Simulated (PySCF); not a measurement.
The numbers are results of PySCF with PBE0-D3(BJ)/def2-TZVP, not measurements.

```python
import json, numpy as np
from pyscf import gto, dft
from fastk import lowrank_exchange
atoms = """
O     -0.728016     1.228110     0.697561
Si     0.032267    -0.058448     0.075004
O     -0.988250    -0.905606    -0.853282
O      1.303895     0.424475    -0.802832
F      0.544529    -0.986375     1.265747
H     -0.239457     1.807395     1.283103
H     -1.778441    -1.266727    -0.450405
H      1.853473    -0.242824    -1.214896
"""
def scf(charge, spin, dm0=None):
    mol = gto.M(atom=atoms, basis='def2-tzvp', ecp={}, charge=charge, spin=spin, verbose=4, max_memory=5040)
    mf = dft.KS(mol, xc='pbe0').density_fit(auxbasis="def2-universal-jkfit")
    mf.disp = 'd3bj'
    mf.grids.level = 3
    mf.conv_tol = 1e-8
    mf.max_cycle = 60
    mf.kernel(dm0)
    if not mf.converged:
        mf = mf.newton().run(mf.mo_coeff, mf.mo_occ).undo_soscf()
    return mf
mf = scf(0, 0)
lowrank_exchange(mf)  # same exchange matrices as the stock routine, built faster for response steps
e, occ = np.ravel(mf.mo_energy), np.ravel(mf.mo_occ)
ev = 27.211386245988
occupied, empty = np.sort(e[occ > 0]) * ev, np.sort(e[occ == 0]) * ev
print("highest occupied levels (eV):", np.round(occupied[-6:], 3))
print("lowest empty levels (eV):", np.round(empty[:6], 3))
res = dict(converged=bool(mf.converged), energy=mf.e_tot, dispersion=float(mf.get_dispersion()) if mf.do_disp() else 0.0, nlc=bool(mf.do_nlc()), nao=mf.mol.nao, cycles=mf.cycles,
           occupied=occupied[-8:].tolist(), empty=empty[:8].tolist(), dipole=mf.dip_moment().tolist(), s2=float(mf.spin_square()[0]),
           mulliken=mf.mulliken_pop(verbose=3)[1].tolist(), meta_lowdin=mf.mulliken_meta(verbose=3)[1].tolist())
mf.grids = dft.gen_grid.Grids(mf.mol).set(level=1).build()  # coarser grid for the response steps
for singlet, n in ((True, 6), (False, 3)):
    td = mf.TDA(); td.singlet = singlet; td.nstates = n; td.conv_tol = 1e-4; td.kernel(); td.analyze(verbose=3)
    res["singlets" if singlet else "triplets"] = dict(e=(td.e * ev).tolist(), converged=np.ravel(td.converged).tolist(), f=td.oscillator_strength().tolist() if singlet else None)
json.dump(res, open("result.json", "w"))
```

Output (fastk is a local helper that only speeds up exchange builds; the second block of atomic charges is the meta-Löwdin one):

```
nuclear repulsion = 270.108511527405
number of shells = 69
number of NR pGTOs = 271
number of NR cGTOs = 179
basis = def2-tzvp
ecp = {}

******** <class 'pyscf.df.df_jk.DFRKS'> ********
method = DFRKS
initial guess = minao
damping factor = 0
level_shift factor = 0
DIIS = <class 'pyscf.scf.diis.CDIIS'>
diis_start_cycle = 1
diis_space = 8
diis_damp = 0
SCF conv_tol = 1e-08
SCF conv_tol_grad = None
SCF max_cycles = 60
direct_scf = False
XC library pyscf.dft.libxc version 7.1.2
    S. Lehtola, C. Steigemann, M. J. T. Oliveira, and M. A. L. Marques,  SoftwareX 7, 1–5 (2018)
XC functionals = pbe0
    C. Adamo and V. Barone,  J. Chem. Phys. 110, 6158 (1999)
    M. Ernzerhof and G. E. Scuseria,  J. Chem. Phys. 110, 5029 (1999)
radial grids:
    Treutler-Ahlrichs [JCP 102, 346 (1995); DOI:10.1063/1.469408] (M4) radial grids

becke partition: Becke, JCP 88, 2547 (1988); DOI:10.1063/1.454033
grids dens level: 3
symmetrized grids: False
small_rho_cutoff = 0
Initial guess from minao.
tot grids = 105112
******** <class 'pyscf.df.df.DF'> ********
auxbasis = def2-universal-jkfit
Calc dispersion correction with DFTD3.
Parameters: xc=pbe0, version=d3bj, atm=False
init E= -617.272147582951
  HOMO = -0.462700353779141  LUMO = -0.0464013529684948  gap/eV = 11.32807
cycle= 1 E= -616.515185056355  delta_E= 0.757  |g|= 1.22  |ddm|= 2.37
  HOMO = -0.218170867164823  LUMO = 0.0402997834575434  gap/eV = 7.03334
cycle= 2 E= -616.284677505089  delta_E= 0.231  |g|= 1.69  |ddm|= 1.39
  HOMO = -0.36320571723763  LUMO = 0.0110309451981446  gap/eV = 10.18350
cycle= 3 E= -616.756298295028  delta_E= -0.472  |g|= 0.0712  |ddm|= 0.855
  HOMO = -0.3581480294236  LUMO = 0.0142504075019812  gap/eV = 10.13348
cycle= 4 E= -616.75677186021  delta_E= -0.000474  |g|= 0.0546  |ddm|= 0.053
  HOMO = -0.358754254010137  LUMO = 0.0145121157334265  gap/eV = 10.15710
cycle= 5 E= -616.757183082823  delta_E= -0.000411  |g|= 0.00613  |ddm|= 0.0223
  HOMO = -0.358418320514685  LUMO = 0.014627088272645  gap/eV = 10.15108
cycle= 6 E= -616.757188876233  delta_E= -5.79e-06  |g|= 0.00141  |ddm|= 0.0044
  HOMO = -0.358614406358072  LUMO = 0.0145529555501324  gap/eV = 10.15440
cycle= 7 E= -616.757189238575  delta_E= -3.62e-07  |g|= 0.000234  |ddm|= 0.00124
  HOMO = -0.358607155126435  LUMO = 0.0145614118025997  gap/eV = 10.15443
cycle= 8 E= -616.75718924804  delta_E= -9.47e-09  |g|= 3.07e-05  |ddm|= 0.000202
  HOMO = -0.358606089197413  LUMO = 0.014561087124192  gap/eV = 10.15440
Extra cycle  E= -616.757189247992  delta_E= 4.82e-11  |g|= 3.73e-05  |ddm|= 3.77e-05
converged SCF energy = -616.757189247992
highest occupied levels (eV): [-10.885 -10.829 -10.828 -10.103  -9.758  -9.758]
lowest empty levels (eV): [0.396 1.51  1.51  3.247 4.001 4.001]
Calc dispersion correction with DFTD3.
Parameters: xc=pbe0, version=d3bj, atm=False
Dipole moment(X, Y, Z, Debye):  0.18386, -0.33306,  0.42744
 ** Mulliken atomic charges  **
charge of    0O =     -0.50754
charge of    1Si =      0.82473
charge of    2O =     -0.50755
charge of    3O =     -0.50755
charge of    4F =     -0.30446
charge of    5H =      0.33412
charge of    6H =      0.33412
charge of    7H =      0.33413
 ** Mulliken atomic charges  **
charge of    0O =     -0.75920
charge of    1Si =      1.69195
charge of    2O =     -0.75920
charge of    3O =     -0.75920
charge of    4F =     -0.51528
charge of    5H =      0.36698
charge of    6H =      0.36698
charge of    7H =      0.36698
tot grids = 34672

******** <class 'pyscf.tdscf.rks.TDA'> for <class 'pyscf.df.df_jk.DFRKS'> ********
nstates = 6 singlet
deg_eia_thresh = 1.000e-03
wfnsym = None
conv_tol = 0.0001
eigh lindep = 1e-12
eigh level_shift = 0
eigh max_cycle = 100

Excitation energies (eV)
[8.62874618 8.62881728 8.94685006 9.66223113 9.74197612 9.74203894]

** Singlet excitation energies and oscillator strengths **
Excited State   1:      8.62875 eV    143.69 nm  f=0.0107
Excited State   2:      8.62882 eV    143.69 nm  f=0.0107
Excited State   3:      8.94685 eV    138.58 nm  f=0.0362
Excited State   4:      9.66223 eV    128.32 nm  f=0.0628
Excited State   5:      9.74198 eV    127.27 nm  f=0.0636
Excited State   6:      9.74204 eV    127.27 nm  f=0.0636

******** <class 'pyscf.tdscf.rks.TDA'> for <class 'pyscf.df.df_jk.DFRKS'> ********
nstates = 3 triplet
deg_eia_thresh = 1.000e-03
wfnsym = None
conv_tol = 0.0001
eigh lindep = 1e-12
eigh level_shift = 0
eigh max_cycle = 100

Excitation energies (eV)
[8.19785006 8.19805891 8.4326459 ]

** Triplet excitation energies and oscillator strengths **
Excited State   1:      8.19785 eV    151.24 nm  f=0.0000
Excited State   2:      8.19806 eV    151.24 nm  f=0.0000
Excited State   3:      8.43265 eV    147.03 nm  f=0.0000
```

Cost: around 60 core-seconds (rough).
